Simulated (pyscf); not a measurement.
Structures and frequencies: ωB97X-D3(BJ)/def2-SVP in PySCF. Correlated levels are frozen-core, on RHF or UHF. ΔMP2 is the change of the MP2 total energy from the triple- to the quadruple-zeta basis.

Problem. Estimate by transition-state theory (the high-pressure limit) the rate constant of HO–Ga(F)–SiH₃ (SMILES [OH][Ga]([F])[SiH3]) → F–Ga (SMILES [F][Ga]) [singlet] + HO–SiH₃ (SMILES O[SiH3]) (singlet surface; Ga–O, Ga–Si broken, O–Si formed) at 1200 K, with CCSD(T)/def2-TZVPP + ΔMP2(QZVPP) energies (ideal gas, 1 atm, RRHO with modes under 100 cm⁻¹ raised to 100, one conformer, R ln 2 for chiral ones without a mode under 150 cm⁻¹; no tunnelling).

Solution. The electronic barrier is 28.2 kcal/mol and the thermal terms add +3.8, so ΔG‡ = 32.0 kcal/mol. With k_BT/h = 2.50e+13 s⁻¹ and RT = 2.385 kcal/mol, k = 3.7e+07 s⁻¹, a half-life of 1.9e-08 s through this channel alone. Wigner's tunnelling factor for 213i cm⁻¹ would be 1.00. A shift of 1 kcal/mol in the barrier changes k by a factor 1.5. On the product side the descent ends in a bound adduct, 10.2 kcal/mol under the separated species and 35.8 kcal/mol under the saddle at ωB97X-D3(BJ)/def2-TZVP. HO–Ga(F)–SiH₃ lies 17.8 kcal/mol over its isomer F–GaH–O–SiH₃ (electronic energy, ωB97M-D3(BJ)/def2-TZVP). The structure used for HO–Ga(F)–SiH₃ keeps a small imaginary mode (28i cm⁻¹), so it is not quite a minimum; the thermal terms count this mode as a real one at 100 cm⁻¹, which makes k rougher. One saddle was located; it need not be the lowest between these sides. The CCSD(T) − MP2 part came from the unnamed code, without density fitting, on the same reference. The frozen core leaves the outer d or s,p core shells of the metals and heavy elements correlated in the MP2 and CC values, and def2-TZVPP describes them poorly, which can shift differences by a few kcal/mol. Elements up to Kr have no core potential and no relativistic terms here.
